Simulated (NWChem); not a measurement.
|  | SMILES | formula | geometry optimised at |
|---|---|---|---|
| A | [Cl][La]([Cl])[Cl] | LaCl3 | PBE0/def2-SVP |
| B | [CH3][Sc]([F])[F] | CH3F2Sc | PBE0/def2-SVP |
| C | [CH3][Sb]([F])[F] | CH3F2Sb | PBE0/def2-SVP |
| D | [Cl][Y]([Cl])[Cl] | YCl3 | PBE0/def2-SVP |

Task: Rank by static isotropic polarisability, lowest first, as NWChem gives it at CAM-B3LYP/def2-SVPD; def2 core potentials past Kr.

Result: B (43.8 bohr³), C (52.2 bohr³), D (77.4 bohr³), A (85.9 bohr³)
